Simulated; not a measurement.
Reactions of CH₇GeNO (`N[CH2][GeH2][OH]`).

Computed with an electronic-structure code on PBE0-D4/def2-TZVP structures; ΔE is electronic, products minus reactants. CBS: MP2 limit from def2 TZ/QZ plus the TZ coupled-cluster correction, frozen cores. This one scheme is used for every species. For Ge, Se outer-core shells are correlated without core-valence functions, which leaves a few kJ/mol of doubt a bond. Scalar relativity is left out up to krypton. One conformer a species, not always the lowest.

```csv
reaction,HF/CBS(def2) (kJ/mol),CCSD(T)/CBS(def2) (kJ/mol)
`N[CH2][GeH2][OH]` + H₂O → `[OH][GeH2][OH]` + CH₃NH₂,-76,-51
`N[CH2][GeH2][OH]` + `OCO` → `NCOCO` + `[OH][GeH3]`,35,52
`N[CH2][GeH2][OH]` + CH₃SH → `C[S][GeH2][OH]` + CH₃NH₂,-70,-67
`N[CH2][GeH2][OH]` + silanol → `[OH][GeH2][O][SiH3]` + CH₃NH₂,-98,-74
`N[CH2][GeH2][OH]` + `OC=[Se]` → `NCOC=[Se]` + `[OH][GeH3]`,-10,5
`N[CH2][GeH2][OH]` + `SS` → `[OH][GeH2][S]S` + CH₃NH₂,-73,-73
```

Largest T1 diagnostic: 0.017, for `OC=[Se]`.

Wall times of runs on species here: PBE0-D4/def2-TZVP vibrational analysis (10 runs), 0.8 s to 2.6 min each. They ran on 2 to 4 threads of various Arm Neoverse and Intel Xeon processors (where recorded). Some shared hosts; development build.
